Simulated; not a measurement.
System: C$_{5}$H$_{11}$O, net charge 0, doublet state. It need not be the lowest isomer of its formula. 
Geometry from a B3LYP-D3(BJ)/def2-TZVP optimisation:
SMILES: [CH2]CC[C@H](C)O
```xyz
17

C     -2.7709    -0.5215    -0.3973
C     -1.5723     0.0597     0.2560
C     -0.2921    -0.1005    -0.5660
C      0.9471     0.4499     0.1219
C      2.1850     0.3614    -0.7596
O      1.1223    -0.3025     1.3283
H     -3.7667    -0.2141    -0.1089
H     -2.6794    -1.3651    -1.0691
H     -1.4071    -0.4081     1.2377
H     -1.7413     1.1216     0.4721
H     -0.4097     0.4043    -1.5287
H     -0.1237    -1.1610    -0.7791
H      0.7653     1.5036     0.3792
H      3.0647     0.7486    -0.2389
H      2.0558     0.9463    -1.6727
H      2.3801    -0.6768    -1.0349
H      1.9026     0.0269     1.7863
```
Charge 0, spin multiplicity 2.

Wanted: atomisation energy (electronic, to ground-state atoms); the coupled-cluster value holds the core correlation from cc-pwCVTZ, in kJ/mol. Correlated levels leave the core frozen unless marked. Open shells are spin-unrestricted. No spin-orbit coupling. No relativistic terms. CBS(X,Y): correlation extrapolated as X^-3; Hartree-Fock from the larger set. The bracket is a focal-point correction in the basis named.

Level to compare with: RI-MP2/CBS(cc-pVTZ,cc-pVQZ)+[CCSD(T)-MP2]/cc-pVTZ plus the core term, 6669.5 kJ/mol. It is a level with limits of its own, and the differences hold the functionals' basis error too.

Q: Rank these functionals by how close they come to RI-MP2/CBS(cc-pVTZ,cc-pVQZ)+[CCSD(T)-MP2]/cc-pVTZ, closest first: r2SCAN/def2-TZVPD; HSE06/def2-TZVPD; r2SCAN0/def2-TZVPD.

A: HSE06/def2-TZVPD (screened hybrid, 6666.4 kJ/mol, difference -3.1), r2SCAN/def2-TZVPD (meta-GGA, 6657.3 kJ/mol, difference -12.2), r2SCAN0/def2-TZVPD (hybrid meta-GGA, 6585.8 kJ/mol, difference -83.7)
